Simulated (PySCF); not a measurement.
# C₆ coefficients of unlike pairs at B3LYP

Calculated with PySCF 2.14 from the dipole response of each species, C₆(A,B) = (3/π) ∫ α_A(iu) α_B(iu) du, in atomic units, from isotropic polarisabilities. For ions this is the dispersion term alone; charge-induced terms of lower order in 1/R come first.

| species | configuration | basis | relativity | α (bohr³) | C₆ (like pair) |
| --- | --- | --- | --- | --- | --- |
| At | [Xe] 4f14 5d10 6s2 6p5 (2P) | aug-cc-pVTZ-PP with ECP60MDF (6s5p4d2f) | core potential | 40.46 | 492.6 |
| Zr⁺ | [Kr] 4d2 5s1 (4F) | dyall-av2z (22s15p11d2f) | none | 60.82 | 511.3 |
| I | [Kr] 4d10 5s2 5p5 (2P) | aug-cc-pVQZ-PP with ECP28MDF (7s7p5d3f2g) | core potential | 33.80 | 364.6 |
| C³⁺ | [He] 2s1 (2S) | def2-TZVPPD (6s3p3d1f) | none | 3.118 | 2.435 |

**Question.** Estimate C₆ for C³⁺ with Zr⁺.

**Answer.** The integral gives 34.38. The combination rule 2 C_A C_B / (C_A α_B/α_A + C_B α_A/α_B) gives 33.78 and the geometric mean 35.29.

No spin-orbit coupling is included.

The other pairs:

```
   pair     C₆
Zr⁺, At  478.7
C³⁺, At  34.45
 I, Zr⁺  409.0
 C³⁺, I  29.56
  I, At  423.7
```
